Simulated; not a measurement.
# Molecular dynamics of F2GeH4

Input:

```yaml
crystal:
  periodic: [false, false, false]
  atoms:
    - { symbol: Ge, position_ang: [-0.215377, 0.032693, -0.083238] }
    - { symbol: H, position_ang: [-0.02804, -0.851467, 1.503079] }
    - { symbol: H, position_ang: [1.181834, 0.60659, 0.027842] }
    - { symbol: F, position_ang: [-1.018273, 1.217417, -1.057791] }
    - { symbol: H, position_ang: [-0.557216, -1.254972, -0.803705] }
    - { symbol: F, position_ang: [-1.483545, 0.578299, 1.354091] }
    - { symbol: H, position_ang: [-0.826984, -0.213259, 1.749622] }
basis:
  gaussian: { orbitals: def2-SVP }
hamiltonian:
  xc: hf
md:
  timestep: 0.5
  n_steps: 200
  ensemble: nve
  temperature: 300.0
  initial_velocities: maxwell_boltzmann
  seed: 10614
```

Launched with:

```bash
$ dft run input.yaml --threads 1 --pin off --max-ram 2048MiB --backend cpu --events-out ev --progress --plain --runs-dir out
```

It starts at the highest image of a converged band. Of that band: Neighbouring images differ by up to 1.8 eV, so the band resolves the path poorly. A vibrational analysis at the climbing image gives one clearly imaginary mode, 1611i cm⁻¹: a first-order saddle point.

Output, in part (one step line in 7, the closing report, with atoms numbered from 0):

```
md step     0: t =     0.00 fs  T =   300.0 K  F+E_penalty+E_count = -61935.35927900 eV  E_kin = 0.193890 eV  conserved = -61935.16538900 eV  (34 SCF iters)
md step     7: t =     3.50 fs  T =   202.9 K  F+E_penalty+E_count = -61935.29521044 eV  E_kin = 0.131158 eV  conserved = -61935.16405222 eV  (35 SCF iters)
md step    14: t =     7.00 fs  T =   781.0 K  F+E_penalty+E_count = -61935.67303818 eV  E_kin = 0.504738 eV  conserved = -61935.16830057 eV  (35 SCF iters)
md step    21: t =    10.50 fs  T =  1636.2 K  F+E_penalty+E_count = -61936.22789616 eV  E_kin = 1.057498 eV  conserved = -61935.17039825 eV  (35 SCF iters)
md step    28: t =    14.00 fs  T =  2631.1 K  F+E_penalty+E_count = -61936.86770899 eV  E_kin = 1.700475 eV  conserved = -61935.16723447 eV  (35 SCF iters)
md step    35: t =    17.50 fs  T =  3449.9 K  F+E_penalty+E_count = -61937.40185209 eV  E_kin = 2.229672 eV  conserved = -61935.17218025 eV  (34 SCF iters)
md step    42: t =    21.00 fs  T =  3691.9 K  F+E_penalty+E_count = -61937.55195942 eV  E_kin = 2.386050 eV  conserved = -61935.16590900 eV  (32 SCF iters)
md step    49: t =    24.50 fs  T =  3480.6 K  F+E_penalty+E_count = -61937.41899119 eV  E_kin = 2.249482 eV  conserved = -61935.16950932 eV  (32 SCF iters)
md step    56: t =    28.00 fs  T =  2777.9 K  F+E_penalty+E_count = -61936.95901469 eV  E_kin = 1.795356 eV  conserved = -61935.16365910 eV  (33 SCF iters)
md step    63: t =    31.50 fs  T =  2748.8 K  F+E_penalty+E_count = -61936.93982684 eV  E_kin = 1.776565 eV  conserved = -61935.16326144 eV  (33 SCF iters)
md step    70: t =    35.00 fs  T =  3489.5 K  F+E_penalty+E_count = -61937.41903811 eV  E_kin = 2.255243 eV  conserved = -61935.16379548 eV  (32 SCF iters)
md step    77: t =    38.50 fs  T =  3865.6 K  F+E_penalty+E_count = -61937.65901058 eV  E_kin = 2.498366 eV  conserved = -61935.16064412 eV  (33 SCF iters)
md step    84: t =    42.00 fs  T =  3556.5 K  F+E_penalty+E_count = -61937.46177486 eV  E_kin = 2.298588 eV  conserved = -61935.16318687 eV  (34 SCF iters)
md step    91: t =    45.50 fs  T =  2993.9 K  F+E_penalty+E_count = -61937.09504978 eV  E_kin = 1.934954 eV  conserved = -61935.16009556 eV  (39 SCF iters)
md step    98: t =    49.00 fs  T =  2764.1 K  F+E_penalty+E_count = -61936.94960810 eV  E_kin = 1.786463 eV  conserved = -61935.16314514 eV  (38 SCF iters)
md step   105: t =    52.50 fs  T =  2789.5 K  F+E_penalty+E_count = -61936.96774010 eV  E_kin = 1.802839 eV  conserved = -61935.16490072 eV  (36 SCF iters)
md step   112: t =    56.00 fs  T =  2879.3 K  F+E_penalty+E_count = -61937.02510074 eV  E_kin = 1.860868 eV  conserved = -61935.16423288 eV  (39 SCF iters)
md step   119: t =    59.50 fs  T =  3029.8 K  F+E_penalty+E_count = -61937.12789565 eV  E_kin = 1.958190 eV  conserved = -61935.16970591 eV  (37 SCF iters)
md step   126: t =    63.00 fs  T =  3091.4 K  F+E_penalty+E_count = -61937.16346111 eV  E_kin = 1.997954 eV  conserved = -61935.16550674 eV  (37 SCF iters)
md step   133: t =    66.50 fs  T =  3478.3 K  F+E_penalty+E_count = -61937.42012871 eV  E_kin = 2.248019 eV  conserved = -61935.17210987 eV  (34 SCF iters)
md step   140: t =    70.00 fs  T =  3591.1 K  F+E_penalty+E_count = -61937.48911605 eV  E_kin = 2.320905 eV  conserved = -61935.16821153 eV  (31 SCF iters)
md step   147: t =    73.50 fs  T =  3311.1 K  F+E_penalty+E_count = -61937.31189146 eV  E_kin = 2.139933 eV  conserved = -61935.17195892 eV  (31 SCF iters)
md step   154: t =    77.00 fs  T =  2743.0 K  F+E_penalty+E_count = -61936.94224377 eV  E_kin = 1.772818 eV  conserved = -61935.16942529 eV  (30 SCF iters)
md step   161: t =    80.50 fs  T =  2822.5 K  F+E_penalty+E_count = -61936.99356716 eV  E_kin = 1.824159 eV  conserved = -61935.16940827 eV  (31 SCF iters)
md step   168: t =    84.00 fs  T =  3413.2 K  F+E_penalty+E_count = -61937.37796166 eV  E_kin = 2.205949 eV  conserved = -61935.17201277 eV  (31 SCF iters)
md step   175: t =    87.50 fs  T =  3710.7 K  F+E_penalty+E_count = -61937.56608316 eV  E_kin = 2.398250 eV  conserved = -61935.16783309 eV  (35 SCF iters)
md step   182: t =    91.00 fs  T =  3678.9 K  F+E_penalty+E_count = -61937.55012743 eV  E_kin = 2.377699 eV  conserved = -61935.17242842 eV  (34 SCF iters)
md step   189: t =    94.50 fs  T =  3033.2 K  F+E_penalty+E_count = -61937.12571438 eV  E_kin = 1.960359 eV  conserved = -61935.16535541 eV  (36 SCF iters)
md step   196: t =    98.00 fs  T =  2650.5 K  F+E_penalty+E_count = -61936.88228667 eV  E_kin = 1.713044 eV  conserved = -61935.16924232 eV  (35 SCF iters)
md step   200: t =   100.00 fs  T =  2446.9 K  F+E_penalty+E_count = -61936.74538513 eV  E_kin = 1.581399 eV  conserved = -61935.16398589 eV  (34 SCF iters)
Total energy: -61936.74538513 eV, -2276.1334106697 hartree
Atom 0 at    -0.408119     0.203822    -0.117910 Å, force    -3.170390     1.685251     3.694399 eV/Å
Atom 1 at     4.962323    -6.904019     6.890266 Å, force     0.256825    -2.303020     1.740003 eV/Å
Atom 2 at     0.808932     0.538123     0.688910 Å, force     0.705798     0.254002    -0.605911 eV/Å
Atom 3 at    -0.668253     1.162172    -1.548243 Å, force     0.203471    -0.934628     1.195270 eV/Å
Atom 4 at    -0.863224    -1.216121    -0.077019 Å, force     0.076617    -0.512405    -1.029749 eV/Å
Atom 5 at    -1.636619     0.692719     1.317920 Å, force     2.184485    -0.492205    -3.254062 eV/Å
Atom 6 at     5.037336    -7.576821     7.398490 Å, force    -0.256805     2.303006    -1.739951 eV/Å
Dipole moment:     0.601965    -0.467887    -0.290447 e Å
```

All steps were run. The conserved energy stayed within 1.1 meV per atom of its start (net change 0.2 meV per atom), so the integration is sound. The kinetic energy rose, since the run started high on the potential surface and went downhill. It ends in pieces (F2GeH2 + H2), so much of that is their flight and rotation, not heat. A run of 0.1 ps of so small a system gives no equilibrium averages. The orbitals stay closed-shell, which can raise the energy where a bond breaks towards radicals; this wasn't checked here.

Between its relaxed ends the band would form Ge1–F6, H2–H7 and break Ge1–H2, F6–H7. These pairs go: Ge1–F6 1.99 → 1.95 Å, H2–H7 1.05 → 0.85 Å, Ge1–H2 1.83 → 11.33 Å, F6–H7 1.10 → 12.24 Å. In the last frame they stand as after the step (other bonds may differ from the relaxed reactants and products). It ends as F2GeH2 + H2. Pairs count as bonded within 1.25 times the sum of covalent radii (0.12 Å more for H–H).

Last frame:

```xyz
7
Properties=species:S:1:pos:R:3
Ge -0.408 0.204 -0.118
H 4.962 -6.904 6.890
H 0.809 0.538 0.689
F -0.668 1.162 -1.548
H -0.863 -1.216 -0.077
F -1.637 0.693 1.318
H 5.037 -7.577 7.399
```

Time of the run: 110 s on 1 thread of AMD EPYC 9R45 96-Core Processor (Zen 5), with other jobs on the host, peak memory 0.18 GiB.
